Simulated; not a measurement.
C₇H₁₂O₂ (`C=CC(=O)OCCCC`). The species carries charge 0 and has multiplicity 1.

| atom | x (Å) | y (Å) | z (Å) |
| --- | --- | --- | --- |
| C1 | 0.231 | -4.337 | -0.387 |
| C2 | -0.467 | -3.327 | 0.112 |
| C3 | 0.173 | -2.015 | 0.353 |
| O4 | 1.328 | -1.753 | 0.135 |
| O5 | -0.714 | -1.147 | 0.858 |
| C6 | -0.228 | 0.172 | 1.127 |
| C7 | -0.276 | 1.048 | -0.105 |
| C8 | 0.182 | 2.466 | 0.193 |
| C9 | 0.135 | 3.365 | -1.030 |
| H10 | 1.282 | -4.207 | -0.622 |
| H11 | -0.221 | -5.304 | -0.570 |
| H12 | -1.518 | -3.413 | 0.362 |
| H13 | -0.885 | 0.558 | 1.908 |
| H14 | 0.791 | 0.104 | 1.514 |
| H15 | 0.360 | 0.608 | -0.878 |
| H16 | -1.300 | 1.060 | -0.496 |
| H17 | -0.443 | 2.893 | 0.987 |
| H18 | 1.203 | 2.440 | 0.590 |
| H19 | 0.470 | 4.378 | -0.796 |
| H20 | -0.880 | 3.433 | -1.430 |
| H21 | 0.778 | 2.977 | -1.826 |

Give the diagnostics of a CCSD(T)/def2-TZVPP run (frozen core). (Best estimate.)

The program gave: T1 = 0.0133, largest single amplitude 0.024, largest double 0.092, (T) share of the correlation energy 4.1 %, 10 CCSD cycles. The RHF solution is unstable towards an unrestricted one. T1 lies under the customary mark of 0.02 for closed shells.
